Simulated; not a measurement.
A set of 12 reactions (redistribution), with CCSD(T)/CBS values in kJ/mol:

```
                                                                                                   reaction      ΔE
                        `[F][Y]([F])[Cl]` + `[OH][Ga]([SH])[SH]` → `[OH][Y]([F])[Cl]` + `[F][Ga]([SH])[SH]`    22.1
                          `[OH][Al]1[CH2][CH2]1` + `N=C[SiH2]CBr` → `N=[CH][Al]1[CH2][CH2]1` + `O[SiH2]CBr`    37.5
                                        `B[SiH](F)CC` + `NC[SiH2][AlH2]` → `B[SiH2]CN` + `CC[SiH](F)[AlH2]`    10.0
                `C[NH][Al]([F])[Cl]` + `[CH3][In]([SH])[Cl]` → `[F][Al]([SH])[Cl]` + `C[NH][In]([CH3])[Cl]`    61.6
                                `C[N]([SiH3])[AlH][F]` + `CN[SiH2]F` → `F[SiH2]N[SiH3]` + `C[N](C)[AlH][F]`   -14.7
                        `[NH2][GeH2][NH][GeH2][NH2]` + `N[SiH3]` → `[NH2][GeH3]` + `N[SiH2][NH][GeH2][NH2]`   -47.5
    `N[SiH]([AlH2])[SiH3]` + `N[Si](O)([SiH3])O[SiH3]` → `N[SiH]([SiH3])O[SiH3]` + `N[Si](O)([AlH2])[SiH3]`    20.5
                        `[SiH3]B1CN1` + `Cl[CH2][GeH]([Cl])[Cl]` → `Cl[SiH2]B1CN1` + `[CH3][GeH]([Cl])[Cl]`  -180.7
                                      `[Br][Sn][Br]` + `CC/C=C/[SiH3]` → `C[CH2][Sn][Br]` + `[SiH3]/C=C/Br`   199.5
                                        `C=[C](Cl)[AlH][SiH3]` + `COBCl` → `[SiH3][AlH][Cl]` + `C=C(Cl)BOC`   -88.6
                                     `C1C[SiH2]1` + `[CH3][InH][CH2]Br` → `Br[SiH]1CC1` + `[CH3][InH][CH3]`  -138.0
`[NH2][Al]([NH2])[F]` + `[NH2][Ta]([NH2])(=[O])[OH]` → `[NH2][Al]([NH2])[OH]` + `[NH2][Ta]([NH2])(=[O])[F]`    18.4
```

Gas-phase electronic energies from the program, PBE0-D4/def2-TZVP geometries. CCSD(T)/CBS is the MP2 limit (def2-TZVPP, def2-QZVPP) plus CCSD(T) − MP2 in def2-TZVPP, frozen cores. This one scheme is used for every species. Double bonds are as drawn, so ΔE can hold a change between cis and trans. DFT in def2-TZVPP. B3LYP here is the variant with VWN-RPA as its local correlation; programs differ in this. def2 core potentials past Kr. For Br, Ga, Ge, In, Sn, Ta, Y outer-core shells are correlated without core-valence functions, which leaves a few kJ/mol of doubt a bond. Scalar relativity is left out up to krypton. Each species was taken in one conformer, which may not be the lowest. Close contacts that the SMILES don't draw, and that count in the energies: Br···In 3.07 Å in `[CH3][InH][CH2]Br`.

Problem. Give the mean, mean absolute and largest difference (level minus CCSD(T)/CBS, kJ/mol) for: r2SCAN-D4, PBE0-D4, B3LYP-D4, ωB97X-V, PBE0, B3LYP, HF/def2-TZVPP, CCSD/def2-TZVPP, CCSD(T)/def2-TZVPP, HF/def2-QZVPP, MP2/def2-QZVPP, SCS-MP2/def2-QZVPP, HF/CBS(def2), MP2/CBS(def2). (Best estimate.)

Solution. Computed: 
```csv
level,mean,mean absolute,largest
r2SCAN-D4,-0.4,3.0,-6.8
PBE0-D4,0.0,2.6,-5.9
B3LYP-D4,0.4,2.9,8.2
ωB97X-V,-0.4,2.1,-5.5
PBE0,-0.7,3.0,6.4
B3LYP,-0.8,4.0,9.7
HF/def2-TZVPP,-0.8,7.8,25.5
CCSD/def2-TZVPP,-0.6,2.0,-7.2
CCSD(T)/def2-TZVPP,-0.3,2.5,-9.6
HF/def2-QZVPP,-0.8,8.0,26.3
MP2/def2-QZVPP,-0.9,2.0,-5.8
SCS-MP2/def2-QZVPP,-0.7,1.5,-3.1
HF/CBS(def2),-0.8,8.0,26.4
MP2/CBS(def2),-0.8,1.6,-6.1
```

The largest T1 diagnostic in the set is 0.020, for `[NH2][Ta]([NH2])(=[O])[F]` (customary mark 0.02).

CCSD(T)/CBS is a level of theory with its own doubt, and the functionals carry their triple-zeta basis error, so these figures describe this set and don't rank the functionals.

Wall-clock times of runs on species here (3 to 15 atoms): PBE0-D4/def2-TZVPP single point (48 runs), 0.6 to 7.5 s each on 2 to 4 threads, plus one NVIDIA H100 GPU for 5 of the runs; r2SCAN-D4/def2-TZVPP single point (48 runs), 1.2 to 9.5 s each on 2 to 4 threads, plus one NVIDIA H100 GPU for 5 of the runs; wB97X-V/def2-TZVPP single point (48 runs), 1.8 to 15 s each on 2 to 4 threads, plus one NVIDIA H100 GPU for 5 of the runs; PBE0-D4/def2-TZVP relaxation (48 runs), 4 s to 1.7 min each on 2 to 4 threads, plus one NVIDIA H100 GPU for 6 of the runs; CCSD(T)/def2-QZVPP single point (4 runs), 13 to 49 s each on 2 to 4 threads, plus one NVIDIA H100 GPU for 3 of the runs; PBE0-D4/def2-TZVP vibrational analysis (30 runs), 14 s to 3.8 min each on 2 to 4 threads, plus one NVIDIA H100 GPU for one of the runs. They ran on various AMD EPYC, Arm Neoverse and Intel Xeon processors (where recorded). Some hosts and some GPUs were shared, so the times are rough. The program was a development build.
